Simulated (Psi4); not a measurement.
fluoromethane (CH$_{3}$F), singlet, geometry from GFN2-xTB; M06-2X/def2-SVP (Psi4).

A correct input:

Psi4 was given this input:
```
memory 2 GB

molecule mol {
0 1
C 
F  1 1.364163
H  1 1.090563 2 108.065533
H  1 1.090563 3 110.839584 2 -118.240998
H  1 1.090563 4 110.839583 3 123.518005
}

set basis def2-svp
set reference rks

energy('m06-2x')
print_variables()
```

It converges to -139.56750 Eh.

Edit:
```diff
-energy('m06-2x')
+energy('m06-2xx')
 print_variables()
```

### Question
What does the program do after this edit?

### Answer
The functional is misspelt as m06-2xx. The program stops before any SCF cycle: `psi4.driver.p4util.exceptions.MissingMethodError: Method=m06-2xx is not available for any derivative level. Did you mean? m05-2x m062x m06-2x`.

Edit:
```diff
 set reference rks
+set docc [10, 1]
```

### Question
What does the program do after this edit?

### Answer
docc doesn't fit the electrons and irreps. The program stops before any SCF cycle: `Fatal Error: Input DOCC array has the wrong dimensions`.

Edit:
```diff
-memory 2 GB
+memory 2 MB
```

### Question
Predict the outcome of the edited job.

### Answer
The memory is far too small. The program stops before any SCF cycle: `psi4.driver.p4util.exceptions.ValidationError: set_memory(): Requested 1.91 MiB (2.0 MB); minimum 250 MiB (263 MB). Please, sir, I want some more.`.

Edit:
```diff
 F  1 1.364163
-H  1 1.090563 2 108.065533
+H  1 108.065533 2 1.090563
 H  1 1.090563 3 110.839584 2 -118.240998
```

### Question
What does the program do after this edit?

### Answer
Distance and angle are swapped in row 3. The run doesn't converge: `Could not converge SCF iterations in 100 iterations.`.
